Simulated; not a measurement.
Reaction (formal exchange of groups at a B–Br bond): `CB(O)Br` + `C/C=C/C=O` → `CB(O)C=O` + `C/C=C/Br`

Isolated molecules relaxed with PBE0-D4/def2-TZVP; ΔE leaves out vibrations. CCSD(T)/CBS adds triple-zeta CCSD(T) − MP2 to the extrapolated MP2 energy (def2 sets, frozen cores). Double bonds are as drawn, so ΔE can hold a change between cis and trans. Functionals use def2-TZVPP. For Br outer-core shells are correlated without core-valence functions, which leaves a few kJ/mol of doubt a bond. Scalar relativity is left out up to krypton. Each species was taken in one conformer, which may not be the lowest.

`CB(O)Br`:

```xyz
8

C     0.007   -0.974    0.394
B     0.050    0.447   -0.232
O    -0.777    1.429    0.168
Br    1.337    0.848   -1.649
H    -0.755   -1.052    1.171
H    -0.194   -1.725   -0.375
H     0.979   -1.233    0.823
H    -0.649    2.260   -0.299
```

`C/C=C/C=O`:

```xyz
11

C     0.874    1.497   -0.278
C    -0.095    0.375   -0.303
C    -0.027   -0.732    0.437
C    -1.048   -1.770    0.317
O    -1.060   -2.798    0.946
H     1.676    1.327    0.441
H     1.317    1.644   -1.269
H     0.369    2.435   -0.026
H    -0.934    0.471   -0.992
H     0.776   -0.906    1.148
H    -1.849   -1.544   -0.422
```

`CB(O)C=O`:

Cartesian coordinates in Å:
```
C 1.244 -0.533 0.475
B -0.113 0.193 0.251
O -0.666 1.003 1.170
C -1.001 0.061 -1.099
O -2.045 0.673 -1.173
H 1.135 -1.614 0.327
H 1.668 -0.356 1.464
H 1.973 -0.209 -0.278
H -1.504 1.351 0.824
H -0.690 -0.570 -1.961
```

`C/C=C/Br`:

```xyz
9

C    -0.320    1.146   -0.243
C    -0.319   -0.245    0.290
C     0.639   -1.120    0.037
Br    0.639   -2.877    0.711
H    -0.337    1.874    0.573
H    -1.211    1.328   -0.850
H     0.560    1.343   -0.858
H    -1.155   -0.543    0.918
H     1.505   -0.905   -0.577
```

Is it downhill or uphill in electronic energy at CCSD(T)/CBS, and by how much? (An estimate is asked.)

The program gave: Uphill: ΔE = +35.9 kcal/mol.

What do these levels give: PBE-D4, r2SCAN-D4, PBE0-D4, ωB97X-V, PBE, MP2/CBS(def2)? (Estimate.)

The program gave: PBE-D4 36.2, r2SCAN-D4 38.6, PBE0-D4 37.3, ωB97X-V 35.5, PBE 36.2, MP2/CBS(def2) 37.6 kcal/mol.

Largest T1 diagnostic among the species: 0.015.

From PBE to PBE0 (25 % exact exchange), in def2-TZVPP and without D4, ΔE moves by +1.1 kcal/mol. In def2-TZVPP, CCSD(T) changes the Hartree–Fock value by −3.7 kcal/mol (the triples alone add −0.1 kcal/mol) and MP2 changes it by −2.0 kcal/mol.

Wall times of runs on species here (8 to 11 atoms): PBE-D4/def2-TZVPP single point (4 runs), 2.1 to 2.9 s each on 2 to 4 threads; PBE0-D4/def2-TZVPP single point (4 runs), 2.1 to 3.3 s each on 2 to 4 threads; r2SCAN-D4/def2-TZVPP single point (4 runs), 3.6 to 6 s each on 2 to 4 threads; PBE0-D4/def2-TZVP relaxation (4 runs), 7 to 33 s each on 2 to 4 threads, plus one NVIDIA H100 GPU for one of the runs; CCSD(T)/def2-TZVPP single point (4 runs), 3.7 s to 2.8 min each on 2 to 4 threads, plus one NVIDIA H100 GPU for one of the runs; PBE0-D4/def2-TZVP vibrational analysis (3 runs), 96 s to 2.6 min each on 2 to 4 threads. They ran on various AMD EPYC and Arm Neoverse processors (where recorded). Some hosts and some GPUs were shared with other jobs. The program was a development build.
